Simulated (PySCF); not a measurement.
# Polonium: a sound run and one with changed settings

Sound run: Po⁺ [Xe] 4f14 5d10 6s2 6p3, Po²⁺ [Xe] 4f14 5d10 6s2 6p2. Computed with PySCF 2.14 in cc-pVTZ-PP with ECP60MDF, with scalar relativity through the core potential. The sound run starts from symmetry-adapted Hartree-Fock orbitals and uses a fine grid where one is needed.

A second run was set up differently.

```csv
species,method,sound run (hartree),changed run (hartree),converged
Po⁺,UHF,-236.45750,-236.45750,yes
Po⁺,M06-2X,-237.38049,-237.39694,yes
Po⁺,TPSS,-237.40904,-237.42037,yes
Po²⁺,UHF,-235.81531,-235.81531,yes
Po²⁺,M06-2X,-236.71815,-236.72979,yes
Po²⁺,TPSS,-236.75421,-236.76545,yes
```

Ionisation energy of Po⁺:

```
method  sound run (eV)  changed run (eV)
   UHF          17.475            17.475
M06-2X          18.023            18.154
  TPSS          17.819            17.821
```

**Question.** What was changed?
A. basis contracted for another Hamiltonian
B. radial grid too coarse
C. too few SCF iterations
D. minimal basis

**Answer.** B. It used radial step 0.3 in ln r (0.13 in the sound run). A coarse radial grid mis-integrates the density and the exchange-correlation energy, with errors of either sign; Hartree-Fock needs no grid.

Run times: 16 of the runs behind this (PySCF) took 0.01 to 1.5 s of wall time each (median 0.47 s), on one thread of Arm Neoverse V1. The hosts were shared with other jobs. Work shared with other runs, such as the integrals, isn't counted.
